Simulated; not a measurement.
Reactions of CH$_{5}$ClSi, SMILES `C[SiH2]Cl`.

Gas-phase electronic energies from the program, PBE0-D4/def2-TZVP geometries. CBS: MP2 limit from def2 TZ/QZ plus the TZ coupled-cluster correction, frozen cores. This one scheme is used for every species, atoms too. Functionals use def2-TZVPP. Open shells (•) are unrestricted, without spin–orbit coupling. Bonds to Ge are less sure, by a few kJ/mol each and by 10 to 20 or more in all where they break to atoms, as the def2 sets lack core-valence functions. Scalar relativity is left out up to krypton. Each species was taken in one conformer, which may not be the lowest. Close contacts that the SMILES don't draw, and that count in the energies: S···B 2.11 Å in `BCS[SiH](F)Cl`.

```tsv
reaction	CCSD/CBS(def2) (kJ/mol)	ωB97M-V (kJ/mol)	B2PLYP (kJ/mol)
`C[SiH2]Cl` + H• → `C[SiH]Cl`• + H₂	-50	-45	-54
`C[SiH2]Cl` + `CB[SiH2]N` → `CB[SiH2][SiH2]Cl` + CH₃NH₂	123	124	123
`C[SiH2]Cl` + `O=C=N[Si](F)(Cl)Cl` → `C[SiH](Cl)N=C=O` + `F[SiH](Cl)Cl`	-6	-5	-7
`C[SiH2]Cl` + `[CH2]1[SiH2][GeH2]1` → `C[CH]1[SiH2][GeH2]1` + `[SiH3]Cl`	59	62	60
`C[SiH2]Cl` + `BCS[SiH](F)Cl` → `C[Si@@H](Cl)S[Si@@H](F)Cl` + `BC`	-109	-103	-104
```

(1) Give the CCSD(T)/CBS values in the same order. (Best estimate.)

Largest T1 diagnostic: 0.014, for `C[SiH](Cl)N=C=O`.

## Answers

(1) Computed: -50, 120, -6, 58, -102 kJ/mol.

Wall times of runs on species here (2 to 13 atoms): PBE0-D4/def2-TZVPP single point (15 runs), 0.05 to 6 s each on 2 to 4 threads, plus one NVIDIA H100 GPU for one of the runs; PBE0-D4/def2-TZVP vibrational analysis (12 runs), 0.15 s to 4.2 min each on 2 to 4 threads. They ran on various AMD EPYC, Arm Neoverse and Intel Xeon processors (where recorded). Some hosts and some GPUs were shared, and the program was a development build.
